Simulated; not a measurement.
Program: an electronic-structure code. Geometries: PBE0-D4/def2-TZVP. ΔE: electronic, gas phase. CCSD(T)/CBS is the MP2 limit (def2-TZVPP, def2-QZVPP) plus CCSD(T) − MP2 in def2-TZVPP, frozen cores. This one scheme is used for every species. Functionals use def2-TZVPP. B3LYP here is the variant with VWN-RPA as its local correlation; programs differ in this. HSE06 is defined as in plane-wave codes. Each species was taken in one conformer, which may not be the lowest.

`CCCC` + `[OH][Al]([OH])[F]` → `C[O][Al]([OH])[F]` + propane  (substitution at a C–C bond)

CCSD(T)/CBS gives +62.8 kJ/mol.

(1) Another level gave +57.6 kJ/mol. Which?
A. HSE06/def2-TZVPP
B. B3LYP-D4/def2-TZVPP
C. BLYP/def2-TZVPP
D. MP2/def2-TZVPP

Largest T1 diagnostic among the species: 0.012.

Answers

(1) A. HSE06 57.6, B3LYP-D4 52.0, MP2/def2-TZVPP 66.4, BLYP 48.0 kJ/mol.

At CCSD(T), def2-SVP lies −12.8 kJ/mol from the extrapolated value and def2-TZVPP −2.3 kJ/mol. In def2-TZVPP, CCSD(T) changes the Hartree–Fock value by +14.3 kJ/mol (the triples alone add +1.3 kJ/mol) and MP2 changes it by +20.2 kJ/mol.

CCSD(T)/CBS has its own doubt, a few kJ/mol and more with outer-core shells, so smaller differences from it don't rank the levels.

Wall-clock times of runs on species here (6 to 14 atoms): PBE0-D4/def2-TZVPP single point (4 runs), 2.3 to 4.1 s each; B3LYP-D4/def2-TZVPP single point (4 runs), 3.8 to 6 s each; PBE0-D4/def2-TZVP relaxation (4 runs), 12 to 59 s each; PBE0-D4/def2-TZVP vibrational analysis (4 runs), 79 s to 4 min each. They ran on 2 threads (processor not recorded). The program was a development build.
